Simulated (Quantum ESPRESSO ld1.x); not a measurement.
All-electron atom: the radon ion Rn3+ in [Hg] 6p3 (the NIST ground configuration).

Method: Dirac Kohn-Sham, LDA (Slater exchange, VWN5 correlation), spin-unpolarised, spherical densities, point nucleus; open shells are shared between the two j in proportion to 2j + 1; computed with ld1.x of Quantum ESPRESSO 7.5.

Energy parts (eV):
part                    energy
total                  -642372
kinetic                 762343
electron-nucleus      -1635635
Hartree                 242103
exchange-correlation    -11183

Orbitals (lengths in bohr, moments of r in powers of bohr; <r^-3> diverges for s and p1/2; r(90%) holds 90 % of the orbital's charge):
| orbital | occ. | eigenvalue (eV) | <r^-3> | <1/r> | r(90%) | small-component weight |
|---|---|---|---|---|---|---|
| 1s1/2 | 2 | -98412.4 | - | 109.4 | 0.0277 | 1.09e-01 |
| 2s1/2 | 2 | -17930.0 | - | 27.28 | 0.0984 | 2.54e-02 |
| 2p1/2 | 2 | -17252.9 | - | 27.20 | 0.0858 | 2.55e-02 |
| 2p3/2 | 4 | -14504.1 | 27690 | 21.08 | 0.0982 | 2.21e-02 |
| 3s1/2 | 2 | -4420.01 | - | 9.974 | 0.240 | 8.60e-03 |
| 3p1/2 | 2 | -4113.04 | - | 9.880 | 0.231 | 8.56e-03 |
| 3p3/2 | 4 | -3491.40 | 6666 | 8.269 | 0.255 | 7.56e-03 |
| 3d3/2 | 4 | -2992.98 | 1178 | 8.174 | 0.229 | 7.45e-03 |
| 3d5/2 | 6 | -2862.79 | 940.1 | 7.828 | 0.236 | 7.19e-03 |
| 4s1/2 | 2 | -1076.78 | - | 4.257 | 0.511 | 3.03e-03 |
| 4p1/2 | 2 | -941.676 | - | 4.147 | 0.517 | 2.94e-03 |
| 4p3/2 | 4 | -785.148 | 1689 | 3.588 | 0.567 | 2.55e-03 |
| 4d3/2 | 4 | -566.522 | 274.8 | 3.400 | 0.584 | 2.34e-03 |
| 4d5/2 | 6 | -537.367 | 213.8 | 3.278 | 0.599 | 2.25e-03 |
| 4f5/2 | 6 | -251.651 | 49.69 | 2.975 | 0.635 | 1.90e-03 |
| 4f7/2 | 8 | -244.603 | 46.87 | 2.929 | 0.644 | 1.86e-03 |
| 5s1/2 | 2 | -232.470 | - | 1.827 | 1.09 | 8.90e-04 |
| 5p1/2 | 2 | -183.373 | - | 1.711 | 1.16 | 8.00e-04 |
| 5p3/2 | 4 | -150.336 | 353.1 | 1.505 | 1.28 | 6.74e-04 |
| 5d3/2 | 4 | -79.9819 | 43.26 | 1.256 | 1.55 | 4.88e-04 |
| 5d5/2 | 6 | -75.4870 | 33.05 | 1.211 | 1.60 | 4.60e-04 |
| 6s1/2 | 2 | -51.1908 | - | 0.7370 | 2.52 | 1.90e-04 |
| 6p1/2 | 1 | -38.4804 | - | 0.6445 | 2.88 | 1.48e-04 |
| 6p3/2 | 2 | -33.5738 | 52.23 | 0.5748 | 3.17 | 1.23e-04 |
| 6d3/2 | 0 | -18.8211 | 4.651 | 0.4170 | 4.37 | 6.79e-05 |
| 7s1/2 | 0 | -18.3526 | - | 0.3424 | 5.28 | 5.29e-05 |
| 6d5/2 | 0 | -18.3336 | 3.648 | 0.4069 | 4.47 | 6.55e-05 |
| 5f5/2 | 0 | -15.0238 | 1.452 | 0.5497 | 3.88 | 1.01e-04 |
| 5f7/2 | 0 | -14.8370 | 1.333 | 0.5384 | 3.94 | 9.64e-05 |
| 7p1/2 | 0 | -14.6194 | - | 0.3007 | 6.06 | 4.27e-05 |
| 7p3/2 | 0 | -13.3652 | 13.83 | 0.2774 | 6.54 | 3.78e-05 |

The highest occupied level is 6p3/2 at -33.574 eV. For comparison, the ionisation energy in NIST's Atomic Spectra Database is 37 eV (theoretical). In exact Kohn-Sham theory the highest level is minus the ionisation energy, but local and semilocal functionals leave it too shallow, through self-interaction and a potential that decays too fast; potentials with the right tail come closer. The density falls to 0.001 e/bohr^3 at r = 3.77 bohr. Summed over all electrons, <r^2> = 48.48 bohr^2, which gives a Langevin (diamagnetic) susceptibility term of -38.4 x 10^-6 cm^3/mol.

Run on one thread of a shared host, so times are rough (Intel(R) Xeon(R) Processor @ 2.60GHz): 0.92 s of CPU time, 0.96 s wall, 27 iterations on 2133 mesh points.

Beside tabulated values, note that spin-unpolarised runs miss the spin-polarisation part of the exchange energy of open shells.
